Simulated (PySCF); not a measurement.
Isomers of C3H7BO2. Method: PBE0-D3(BJ)/def2-SVP geometry optimisation, gas phase in PySCF. Energies are electronic, without zero-point or thermal terms, for one conformer each. No frequencies were run at this level. Point groups hold within 0.08 Å.

Question: Order them by energy at this level, lowest first, and give relative energies in kcal/mol.
A. `[CH2:1]=[CH:2][CH2:3][B:4]([OH:5])[OH:6]` with C1–C2–C3–B4 -110°, C2–C3–B4–O5 -70°, C3–B4–O5–H 177°, C3–B4–O6–H -178°
B. `[OH:1][B:2]([OH:3])[CH:4]1[CH2:5][CH2:6]1` with H–O1–B2–O3 0°, O1–B2–O3–H 180°, O1–B2–C4–C5 34°
C. `[BH:1]1[O:2][CH2:3][CH2:4][CH2:5][O:6]1` with O6–B1–O2–C3 0°, B1–O2–C3–C4 -27°, O2–C3–C4–C5 52°, C3–C4–C5–O6 -52°

Answer: B (0.0), A (4.3), C (4.6).

As drawn, the lowest has a three-membered ring and an O–H bond, which the highest lacks. Neighbours under 2.5 kcal/mol apart (C=CCB(O)O and B1OCCCO1) can change places with a better method, another conformer or zero-point energy.

```csv
SMILES,E (Eh),E rel (kcal/mol),dipole (D),point group,"A, B, C (MHz)"
OB(O)C1CC1,-293.37885,0.0,1.37,Cs,"6856, 2500, 2136"
C=CCB(O)O,-293.37196,4.3,3.02,C1,"6341, 2102, 1822"
B1OCCCO1,-293.37156,4.6,3.14,Cs,"5254, 4872, 2756"
```

Run times: 3 timed runs behind this (PBE0-D3(BJ)/def2-SVP geometry optimisation; inputs of 13 atoms) took 19 to 33 s of wall time each, on one thread of Arm Neoverse V2 or Intel Xeon Platinum 8488C (where recorded). Some hosts were shared with other jobs.
